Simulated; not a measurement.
**Molecular dynamics of CH9N3Si**

input.yaml

```yaml
crystal:
  periodic: [false, false, false]
  atoms:
    - { symbol: Si, position_ang: [-0.1281, 0.5124, -0.3422] }
    - { symbol: H, position_ang: [1.0806, 0.2157, -1.7463] }
    - { symbol: "N", position_ang: [0.7104, -0.9018, -0.0881] }
    - { symbol: C, position_ang: [0.6317, -1.858, 0.9968] }
    - { symbol: H, position_ang: [1.3273, -0.5951, -1.2451] }
    - { symbol: "N", position_ang: [0.1325, 2.0007, 0.4666] }
    - { symbol: "N", position_ang: [-1.7679, 0.6159, -0.8076] }
    - { symbol: H, position_ang: [0.966, -1.4337, 1.9503] }
    - { symbol: H, position_ang: [-0.3816, -2.2477, 1.1361] }
    - { symbol: H, position_ang: [1.2861, -2.6963, 0.7519] }
    - { symbol: H, position_ang: [-0.3877, 2.8358, 0.2573] }
    - { symbol: H, position_ang: [1.0465, 2.2159, 0.8211] }
    - { symbol: H, position_ang: [-2.214, -0.1316, -1.3068] }
    - { symbol: H, position_ang: [-2.3019, 1.4677, -0.8439] }
magnetization:
  spin_polarized: true
basis:
  gaussian: { orbitals: STO-3G }
hamiltonian:
  xc: lda
md:
  timestep: 0.5
  n_steps: 150
  ensemble: nve
  temperature: 100.0
  initial_velocities: maxwell_boltzmann
  seed: 81233
```

Run as:

```bash
$ dft run input.yaml --threads 1 --pin off --max-ram 2048MiB --backend cpu --events-out ev --progress --plain --runs-dir out
```

It starts from a rough guess of a transition structure, not a stationary point.

Output, in part (one step line in 2, the closing report, with atoms numbered from 0):

```
md step     0: t =     0.00 fs  T =   100.0 K  F+E_penalty+E_count = -13283.17118588 eV  E_kin = 0.155112 eV  conserved = -13283.01607388 eV  (25 SCF iters)
md step     2: t =     1.00 fs  T =   215.8 K  F+E_penalty+E_count = -13283.35251839 eV  E_kin = 0.334727 eV  conserved = -13283.01779148 eV  (27 SCF iters)
md step     4: t =     2.00 fs  T =   421.1 K  F+E_penalty+E_count = -13283.67239949 eV  E_kin = 0.653168 eV  conserved = -13283.01923123 eV  (27 SCF iters)
md step     6: t =     3.00 fs  T =   660.2 K  F+E_penalty+E_count = -13284.04361016 eV  E_kin = 1.023992 eV  conserved = -13283.01961812 eV  (26 SCF iters)
md step     8: t =     4.00 fs  T =   906.5 K  F+E_penalty+E_count = -13284.43091281 eV  E_kin = 1.406061 eV  conserved = -13283.02485136 eV  (26 SCF iters)
md step    10: t =     5.00 fs  T =  1042.5 K  F+E_penalty+E_count = -13284.64202342 eV  E_kin = 1.617025 eV  conserved = -13283.02499867 eV  (26 SCF iters)
md step    12: t =     6.00 fs  T =  1247.8 K  F+E_penalty+E_count = -13284.94585271 eV  E_kin = 1.935553 eV  conserved = -13283.01029966 eV  (25 SCF iters)
md step    14: t =     7.00 fs  T =  1818.0 K  F+E_penalty+E_count = -13285.85976330 eV  E_kin = 2.819923 eV  conserved = -13283.03984026 eV  (25 SCF iters)
md step    16: t =     8.00 fs  T =  1966.4 K  F+E_penalty+E_count = -13286.08845276 eV  E_kin = 3.050121 eV  conserved = -13283.03833175 eV  (25 SCF iters)
md step    18: t =     9.00 fs  T =  1600.9 K  F+E_penalty+E_count = -13285.50520733 eV  E_kin = 2.483244 eV  conserved = -13283.02196341 eV  (25 SCF iters)
md step    20: t =    10.00 fs  T =  1256.0 K  F+E_penalty+E_count = -13284.96427725 eV  E_kin = 1.948228 eV  conserved = -13283.01604951 eV  (25 SCF iters)
md step    22: t =    11.00 fs  T =  1165.5 K  F+E_penalty+E_count = -13284.82682995 eV  E_kin = 1.807781 eV  conserved = -13283.01904850 eV  (26 SCF iters)
md step    24: t =    12.00 fs  T =  1244.3 K  F+E_penalty+E_count = -13284.95135003 eV  E_kin = 1.930051 eV  conserved = -13283.02129868 eV  (26 SCF iters)
md step    26: t =    13.00 fs  T =  1381.5 K  F+E_penalty+E_count = -13285.16858082 eV  E_kin = 2.142934 eV  conserved = -13283.02564705 eV  (25 SCF iters)
md step    28: t =    14.00 fs  T =  1378.9 K  F+E_penalty+E_count = -13285.17715810 eV  E_kin = 2.138905 eV  conserved = -13283.03825266 eV  (25 SCF iters)
md step    30: t =    15.00 fs  T =   943.8 K  F+E_penalty+E_count = -13284.48776159 eV  E_kin = 1.463918 eV  conserved = -13283.02384316 eV  (25 SCF iters)
md step    32: t =    16.00 fs  T =   750.1 K  F+E_penalty+E_count = -13284.17075210 eV  E_kin = 1.163522 eV  conserved = -13283.00723037 eV  (26 SCF iters)
md step    34: t =    17.00 fs  T =  1192.8 K  F+E_penalty+E_count = -13284.88902757 eV  E_kin = 1.850249 eV  conserved = -13283.03877880 eV  (25 SCF iters)
md step    36: t =    18.00 fs  T =  1339.6 K  F+E_penalty+E_count = -13285.10516933 eV  E_kin = 2.077832 eV  conserved = -13283.02733782 eV  (26 SCF iters)
md step    38: t =    19.00 fs  T =  1300.3 K  F+E_penalty+E_count = -13285.03767839 eV  E_kin = 2.016858 eV  conserved = -13283.02082015 eV  (25 SCF iters)
md step    40: t =    20.00 fs  T =  1306.0 K  F+E_penalty+E_count = -13285.04670497 eV  E_kin = 2.025714 eV  conserved = -13283.02099100 eV  (26 SCF iters)
md step    42: t =    21.00 fs  T =  1372.1 K  F+E_penalty+E_count = -13285.14907045 eV  E_kin = 2.128339 eV  conserved = -13283.02073156 eV  (26 SCF iters)
md step    44: t =    22.00 fs  T =  1505.9 K  F+E_penalty+E_count = -13285.35736242 eV  E_kin = 2.335825 eV  conserved = -13283.02153785 eV  (26 SCF iters)
md step    46: t =    23.00 fs  T =  1671.2 K  F+E_penalty+E_count = -13285.61940504 eV  E_kin = 2.592267 eV  conserved = -13283.02713797 eV  (26 SCF iters)
md step    48: t =    24.00 fs  T =  1662.4 K  F+E_penalty+E_count = -13285.61514326 eV  E_kin = 2.578549 eV  conserved = -13283.03659439 eV  (25 SCF iters)
md step    50: t =    25.00 fs  T =  1316.2 K  F+E_penalty+E_count = -13285.05917225 eV  E_kin = 2.041530 eV  conserved = -13283.01764233 eV  (25 SCF iters)
md step    52: t =    26.00 fs  T =  1251.4 K  F+E_penalty+E_count = -13284.96060661 eV  E_kin = 1.941136 eV  conserved = -13283.01947023 eV  (25 SCF iters)
md step    54: t =    27.00 fs  T =  1438.3 K  F+E_penalty+E_count = -13285.26540906 eV  E_kin = 2.231031 eV  conserved = -13283.03437823 eV  (26 SCF iters)
md step    56: t =    28.00 fs  T =  1325.1 K  F+E_penalty+E_count = -13285.08115314 eV  E_kin = 2.055338 eV  conserved = -13283.02581545 eV  (26 SCF iters)
md step    58: t =    29.00 fs  T =  1060.2 K  F+E_penalty+E_count = -13284.66518476 eV  E_kin = 1.644563 eV  conserved = -13283.02062220 eV  (26 SCF iters)
md step    60: t =    30.00 fs  T =   842.8 K  F+E_penalty+E_count = -13284.32425730 eV  E_kin = 1.307286 eV  conserved = -13283.01697133 eV  (29 SCF iters)
md step    62: t =    31.00 fs  T =   816.6 K  F+E_penalty+E_count = -13284.28140580 eV  E_kin = 1.266587 eV  conserved = -13283.01481890 eV  (27 SCF iters)
md step    64: t =    32.00 fs  T =  1055.3 K  F+E_penalty+E_count = -13284.65468465 eV  E_kin = 1.636879 eV  conserved = -13283.01780553 eV  (27 SCF iters)
md step    66: t =    33.00 fs  T =  1430.7 K  F+E_penalty+E_count = -13285.24761635 eV  E_kin = 2.219230 eV  conserved = -13283.02838682 eV  (26 SCF iters)
md step    68: t =    34.00 fs  T =  1578.3 K  F+E_penalty+E_count = -13285.48283649 eV  E_kin = 2.448180 eV  conserved = -13283.03465623 eV  (26 SCF iters)
md step    70: t =    35.00 fs  T =  1390.7 K  F+E_penalty+E_count = -13285.17471265 eV  E_kin = 2.157167 eV  conserved = -13283.01754544 eV  (26 SCF iters)
md step    72: t =    36.00 fs  T =  1339.0 K  F+E_penalty+E_count = -13285.10215649 eV  E_kin = 2.076913 eV  conserved = -13283.02524352 eV  (26 SCF iters)
md step    74: t =    37.00 fs  T =  1293.0 K  F+E_penalty+E_count = -13285.03441067 eV  E_kin = 2.005647 eV  conserved = -13283.02876376 eV  (26 SCF iters)
md step    76: t =    38.00 fs  T =  1108.8 K  F+E_penalty+E_count = -13284.73896633 eV  E_kin = 1.719858 eV  conserved = -13283.01910856 eV  (26 SCF iters)
md step    78: t =    39.00 fs  T =  1063.0 K  F+E_penalty+E_count = -13284.66608765 eV  E_kin = 1.648884 eV  conserved = -13283.01720347 eV  (26 SCF iters)
md step    80: t =    40.00 fs  T =  1239.9 K  F+E_penalty+E_count = -13284.94363745 eV  E_kin = 1.923281 eV  conserved = -13283.02035600 eV  (26 SCF iters)
md step    82: t =    41.00 fs  T =  1532.0 K  F+E_penalty+E_count = -13285.39889138 eV  E_kin = 2.376350 eV  conserved = -13283.02254131 eV  (26 SCF iters)
md step    84: t =    42.00 fs  T =  1816.9 K  F+E_penalty+E_count = -13285.84671705 eV  E_kin = 2.818251 eV  conserved = -13283.02846595 eV  (26 SCF iters)
md step    86: t =    43.00 fs  T =  1873.4 K  F+E_penalty+E_count = -13285.93870823 eV  E_kin = 2.905850 eV  conserved = -13283.03285845 eV  (26 SCF iters)
md step    88: t =    44.00 fs  T =  1636.0 K  F+E_penalty+E_count = -13285.55623998 eV  E_kin = 2.537679 eV  conserved = -13283.01856061 eV  (26 SCF iters)
md step    90: t =    45.00 fs  T =  1507.9 K  F+E_penalty+E_count = -13285.36079510 eV  E_kin = 2.338901 eV  conserved = -13283.02189395 eV  (26 SCF iters)
md step    92: t =    46.00 fs  T =  1454.7 K  F+E_penalty+E_count = -13285.28236876 eV  E_kin = 2.256382 eV  conserved = -13283.02598640 eV  (26 SCF iters)
md step    94: t =    47.00 fs  T =  1315.8 K  F+E_penalty+E_count = -13285.06211059 eV  E_kin = 2.040909 eV  conserved = -13283.02120123 eV  (26 SCF iters)
md step    96: t =    48.00 fs  T =  1212.7 K  F+E_penalty+E_count = -13284.90024020 eV  E_kin = 1.881100 eV  conserved = -13283.01914044 eV  (26 SCF iters)
md step    98: t =    49.00 fs  T =  1227.8 K  F+E_penalty+E_count = -13284.92415035 eV  E_kin = 1.904506 eV  conserved = -13283.01964474 eV  (25 SCF iters)
md step   100: t =    50.00 fs  T =  1344.2 K  F+E_penalty+E_count = -13285.10820534 eV  E_kin = 2.084982 eV  conserved = -13283.02322290 eV  (25 SCF iters)
md step   102: t =    51.00 fs  T =  1440.9 K  F+E_penalty+E_count = -13285.26289133 eV  E_kin = 2.235069 eV  conserved = -13283.02782247 eV  (25 SCF iters)
md step   104: t =    52.00 fs  T =  1395.3 K  F+E_penalty+E_count = -13285.18945395 eV  E_kin = 2.164277 eV  conserved = -13283.02517691 eV  (24 SCF iters)
md step   106: t =    53.00 fs  T =  1374.3 K  F+E_penalty+E_count = -13285.14478277 eV  E_kin = 2.131669 eV  conserved = -13283.01311414 eV  (25 SCF iters)
md step   108: t =    54.00 fs  T =  1692.5 K  F+E_penalty+E_count = -13285.65310995 eV  E_kin = 2.625236 eV  conserved = -13283.02787368 eV  (25 SCF iters)
md step   110: t =    55.00 fs  T =  1922.3 K  F+E_penalty+E_count = -13286.01707495 eV  E_kin = 2.981677 eV  conserved = -13283.03539786 eV  (25 SCF iters)
md step   112: t =    56.00 fs  T =  1754.4 K  F+E_penalty+E_count = -13285.74724916 eV  E_kin = 2.721342 eV  conserved = -13283.02590683 eV  (25 SCF iters)
md step   114: t =    57.00 fs  T =  1453.1 K  F+E_penalty+E_count = -13285.27380966 eV  E_kin = 2.253986 eV  conserved = -13283.01982333 eV  (25 SCF iters)
md step   116: t =    58.00 fs  T =  1258.9 K  F+E_penalty+E_count = -13284.96977812 eV  E_kin = 1.952776 eV  conserved = -13283.01700167 eV  (26 SCF iters)
md step   118: t =    59.00 fs  T =  1279.4 K  F+E_penalty+E_count = -13285.00269956 eV  E_kin = 1.984576 eV  conserved = -13283.01812326 eV  (26 SCF iters)
md step   120: t =    60.00 fs  T =  1454.7 K  F+E_penalty+E_count = -13285.28263023 eV  E_kin = 2.256403 eV  conserved = -13283.02622689 eV  (26 SCF iters)
md step   122: t =    61.00 fs  T =  1501.4 K  F+E_penalty+E_count = -13285.36172040 eV  E_kin = 2.328803 eV  conserved = -13283.03291771 eV  (26 SCF iters)
md step   124: t =    62.00 fs  T =  1337.3 K  F+E_penalty+E_count = -13285.08821945 eV  E_kin = 2.074346 eV  conserved = -13283.01387341 eV  (25 SCF iters)
md step   126: t =    63.00 fs  T =  1511.8 K  F+E_penalty+E_count = -13285.37126964 eV  E_kin = 2.345007 eV  conserved = -13283.02626254 eV  (25 SCF iters)
md step   128: t =    64.00 fs  T =  1697.4 K  F+E_penalty+E_count = -13285.67162300 eV  E_kin = 2.632948 eV  conserved = -13283.03867531 eV  (25 SCF iters)
md step   130: t =    65.00 fs  T =  1428.1 K  F+E_penalty+E_count = -13285.24065085 eV  E_kin = 2.215171 eV  conserved = -13283.02547986 eV  (25 SCF iters)
md step   132: t =    66.00 fs  T =  1079.2 K  F+E_penalty+E_count = -13284.69026978 eV  E_kin = 1.673958 eV  conserved = -13283.01631153 eV  (26 SCF iters)
md step   134: t =    67.00 fs  T =   984.7 K  F+E_penalty+E_count = -13284.54587175 eV  E_kin = 1.527384 eV  conserved = -13283.01848823 eV  (26 SCF iters)
md step   136: t =    68.00 fs  T =  1090.8 K  F+E_penalty+E_count = -13284.71452675 eV  E_kin = 1.691902 eV  conserved = -13283.02262483 eV  (26 SCF iters)
md step   138: t =    69.00 fs  T =  1219.5 K  F+E_penalty+E_count = -13284.91810138 eV  E_kin = 1.891583 eV  conserved = -13283.02651835 eV  (26 SCF iters)
md step   140: t =    70.00 fs  T =  1179.1 K  F+E_penalty+E_count = -13284.86309216 eV  E_kin = 1.829001 eV  conserved = -13283.03409083 eV  (26 SCF iters)
md step   142: t =    71.00 fs  T =   772.1 K  F+E_penalty+E_count = -13284.22304879 eV  E_kin = 1.197626 eV  conserved = -13283.02542269 eV  (26 SCF iters)
md step   144: t =    72.00 fs  T =   407.7 K  F+E_penalty+E_count = -13283.64129558 eV  E_kin = 0.632331 eV  conserved = -13283.00896466 eV  (26 SCF iters)
md step   146: t =    73.00 fs  T =   533.0 K  F+E_penalty+E_count = -13283.85449212 eV  E_kin = 0.826796 eV  conserved = -13283.02769658 eV  (26 SCF iters)
md step   148: t =    74.00 fs  T =   647.6 K  F+E_penalty+E_count = -13284.02945356 eV  E_kin = 1.004438 eV  conserved = -13283.02501558 eV  (26 SCF iters)
md step   150: t =    75.00 fs  T =   685.3 K  F+E_penalty+E_count = -13284.08303137 eV  E_kin = 1.062952 eV  conserved = -13283.02007903 eV  (26 SCF iters)
Total energy: -13284.08305840 eV, -488.1810481213 hartree
Atom 0 at    -0.049566     0.579228    -0.607051 Å, force     1.012653    -0.605373    -1.940468 eV/Å
Atom 1 at     0.475555     1.038152    -2.093535 Å, force    -1.373490    -0.483721     2.573041 eV/Å
Atom 2 at     1.022511    -0.959342    -0.192903 Å, force     0.463282     5.522916    -7.177440 eV/Å
Atom 3 at     0.302434    -1.223844     0.948152 Å, force     0.050931    -5.229020     2.981050 eV/Å
Atom 4 at     1.851734    -1.317961    -0.910767 Å, force    -3.178561     0.423471     3.533993 eV/Å
Atom 5 at     0.172336     1.654727     0.771869 Å, force    -0.134784    -2.288474    -1.491564 eV/Å
Atom 6 at    -1.862718     0.277539    -0.588348 Å, force     1.920162     0.202321    -1.266424 eV/Å
Atom 7 at     0.726096    -0.735419     1.832725 Å, force    -0.426660     0.514266     1.077512 eV/Å
Atom 8 at    -0.780331    -1.047395     0.797090 Å, force    -0.220597     0.481495     0.378331 eV/Å
Atom 9 at     0.289329    -2.316628     1.205360 Å, force     0.211703     0.100320     0.287871 eV/Å
Atom 10 at    -0.037015     2.636282     0.824760 Å, force    -0.497531     1.524153    -0.247639 eV/Å
Atom 11 at     0.939267     1.407342     1.382361 Å, force     1.103782    -0.111380     0.865325 eV/Å
Atom 12 at    -2.417918     0.656587    -1.405091 Å, force     0.406143    -0.470763     0.675350 eV/Å
Atom 13 at    -2.463133     0.200346     0.268340 Å, force     0.662967     0.419787    -0.248937 eV/Å
Dipole moment:     0.037142     0.241973    -0.065185 e Å
```

All steps were run. The conserved energy stayed within 2 meV per atom of its start (net change -0.29 meV per atom), so there is no drift, though single steps change it by up to 22 meV in the whole system, a sign of fast motions only just resolved. The system heated up, since it started high on the potential surface and ran downhill. A run of 0.075 ps of so small a system gives no equilibrium averages. The orbitals stay closed-shell, which can raise the energy where a bond breaks towards radicals; this wasn't checked here. Limits of this set-up: minimal basis.

The step under study would form H2–H5 and break Si1–H2, N3–H5. These pairs go: H2–H5 0.98 → 2.97 Å, Si1–H2 1.88 → 1.64 Å, N3–H5 1.35 → 1.15 Å. In the last frame they stand as before the step (other bonds may differ from the relaxed reactants and products). It ends as one piece, CH9N3Si. Pairs count as bonded within 1.25 times the sum of covalent radii (0.12 Å more for H–H).

Last frame:

```xyz
14
Properties=species:S:1:pos:R:3
Si -0.050 0.579 -0.607
H 0.476 1.038 -2.094
N 1.022 -0.959 -0.193
C 0.302 -1.224 0.948
H 1.852 -1.318 -0.911
N 0.172 1.655 0.772
N -1.863 0.278 -0.588
H 0.726 -0.735 1.833
H -0.780 -1.047 0.797
H 0.289 -2.317 1.205
H -0.037 2.636 0.825
H 0.939 1.407 1.382
H -2.418 0.657 -1.405
H -2.463 0.200 0.268
```

Run time: 7.6 min on 1 thread of Intel(R) Xeon(R) Platinum 8175M CPU @ 2.50GHz (Skylake/Cascade Lake), with other jobs on the host, peak memory 0.13 GiB.
